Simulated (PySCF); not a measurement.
Mean harmonic wavenumber (cm⁻¹) of eight halogen compounds: PBE-D3(BJ) beside B3LYP-D3(BJ), computed with PySCF for isolated molecules in the bases named; differences from unrounded values. The eight are the first of their class met in an unordered collection, after screening for sound electronic states; none was chosen by its value. Each level has its own optimised geometry.

```tsv
molecule	basis	B3LYP-D3(BJ)	PBE-D3(BJ)	difference
C4H5Cl, SMILES C=CC(Cl)=C	def2-SVP	1388	…	…
1,1,2,2-tetrafluoroethane (C2H2F4), SMILES FC(C(F)F)F	def2-SVP	1124	…	…
C4H6ClF, SMILES C=CC[C@H](F)Cl	def2-SVP	1347	1309	-38
C4H6ClF, SMILES C[C@]1(F)C[C@H]1Cl	def2-SVP	1342	…	…
selenium hexafluoride (F₆Se), SMILES F[Se](F)(F)(F)(F)F	def2-SVP	502	478	-24
C4H2BrCl, SMILES C#C/C=C(\Br)Cl	def2-SVP	1036	1003	-32
1-chloro-1,3-difluorobuta-1,2-diene (C₄H₃ClF₂), SMILES FC(=C=C(Cl)F)C	def2-SVP	1101	1070	-32
C4H4ClF, SMILES C=C=C(F)CCl	def2-SVP	1241	1204	-37
```

Problem. Complete the blanks. (An estimate is asked for; the answer gives what the named calculation found.)

Solution. 
- C4H6ClF, SMILES C[C@]1(F)C[C@H]1Cl, PBE-D3(BJ): 1306
- C4H6ClF, SMILES C[C@]1(F)C[C@H]1Cl, difference: -36
- 1,1,2,2-tetrafluoroethane (C2H2F4), SMILES FC(C(F)F)F, PBE-D3(BJ): 1086
- 1,1,2,2-tetrafluoroethane (C2H2F4), SMILES FC(C(F)F)F, difference: -39
- C4H5Cl, SMILES C=CC(Cl)=C, PBE-D3(BJ): 1349
- C4H5Cl, SMILES C=CC(Cl)=C, difference: -39

PBE-D3(BJ) lies below B3LYP-D3(BJ) in 8 and above it in 0 of the eight; the mean signed difference is -35 and the largest -39 cm⁻¹.
